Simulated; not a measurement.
Input (revPBE/def2-TZVPD):

Input:
```yaml
crystal:
  periodic: [false, false, false]
  atoms:
    - {symbol: O, position_ang: [-0.00000000, -0.00000000, -1.26121009]}
    - {symbol: B, position_ang: [0.00000000, 0.00000000, 0.00000000]}
    - {symbol: O, position_ang: [0.00000000, 0.00000000, 1.26121009]}
basis:
  gaussian:
    orbitals: def2-TZVPD
hamiltonian:
  xc: {name: revPBE}
magnetization: {spin_polarized: true, initial_magnetization: 1}
output: {forces: true}
```

Output:

```
Functional definition: revPBE
integrals: 0.02 GiB planned
533 factors; their error is unknown
mean field: 0.32 GiB planned
mean field evaluation 1: about -4765.9862 eV, gradient 4.0e1 eV
mean field evaluation 2: about -4751.7797 eV, gradient 7.4e1 eV
mean field evaluation 4: about -4770.9790 eV, gradient 1.4e0 eV
mean field evaluation 8: about -4770.9833 eV, gradient 3.9e-2 eV
mean field evaluation 16: about -4770.8327 eV, gradient 6.5e0 eV
mean field -4770.98335223 eV, -175.3304043059 hartree, gradient 3.2e-6 eV, S^2 0.760362; 1 other end points of the search recorded, 0 dependent functions left out
the calculation of the forces begins
reference -4770.98341591 eV, -175.3304066459 hartree; 11, 10 occupied and 106, 107 virtual orbitals, 533 factors
Total energy: -4770.98341591 eV, -175.3304066459 hartree
Atom 0 at    -0.000000    -0.000000    -1.261210 Å, force    -0.000000    -0.000000    -1.055415 eV/Å
Atom 1 at     0.000000     0.000000     0.000000 Å, force     0.000000     0.000000    -0.000000 eV/Å
Atom 2 at     0.000000     0.000000     1.261210 Å, force    -0.000000    -0.000000     1.055415 eV/Å
Dipole moment:    -0.000000     0.000000     0.000000 e Å
```

It need not be the lowest isomer of its formula.
